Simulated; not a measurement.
The structure below was handed to an optimiser as a first guess. [H8N3Si3]−, multiplicity 1.

```xyz
14

N      1.0344     1.5391    -0.2769
Si     1.8158     0.0791    -0.1379
N      0.7285    -1.3027    -0.2115
Si    -0.8894    -1.2052     0.2317
N     -1.6217     0.3070    -0.1360
Si    -0.6070     1.7295     0.0826
H      2.6517    -0.2300     1.0691
H      2.7446    -0.1973    -1.3187
H      1.1736    -2.2337    -0.2402
H     -1.6347    -2.2574    -0.4567
H     -1.1047    -1.4092     1.6963
H     -2.1150     0.3094    -0.9635
H     -1.2078     2.7449    -0.8090
H     -0.9682     2.1264     1.4706
```
Charge -1, spin multiplicity 1.

### Question
Describe the outcome of relaxing it with r2SCAN/def2-SVPD, unrestricted as run.

### Answer
After 25 energy evaluations the energy has fallen by 37.61 kJ/mol and the intended bonds are there. The end point (Cs): minimum.

Final geometry:
Bonds (Å): N1–Si2 1.665, N1–Si6 1.665, Si2–N3 1.789, Si2–H7 1.520, Si2–H8 1.524, N3–Si4 1.732, N3–H9 1.015, Si4–N5 1.732, Si4–H10 1.514, Si4–H11 1.516, N5–Si6 1.789, N5–H12 1.016, Si6–H13 1.524, Si6–H14 1.520; angles (°): Si2–N1–Si6 128.3, N1–Si2–N3 111.3, N1–Si2–H7 113.8, N1–Si2–H8 117.4, N3–Si2–H7 106.7, N3–Si2–H8 104.5, H7–Si2–H8 102.1, Si2–N3–Si4 123.3, Si2–N3–H9 118.7, Si4–N3–H9 117.3, N3–Si4–N5 110.3, N3–Si4–H10 109.7, N3–Si4–H11 111.8, N5–Si4–H10 109.8, N5–Si4–H11 111.8, H10–Si4–H11 103.3, Si4–N5–Si6 123.3, Si4–N5–H12 117.3, Si6–N5–H12 118.7, N1–Si6–N5 111.3, N1–Si6–H13 117.4, N1–Si6–H14 113.8, N5–Si6–H13 104.5, N5–Si6–H14 106.6, H13–Si6–H14 102.1.

No other multiplicity that converged ends lower. At the end point <S²> = 0.00. Bonds are judged by distance (1.2 times the sum of covalent radii, 1.32 for bridging hydrogen, 1.5 where pieces are held stiffly; atoms across a flat four-ring of two O, N, S or halogen bridges, and doubly bridged s-block atoms, are not joined).
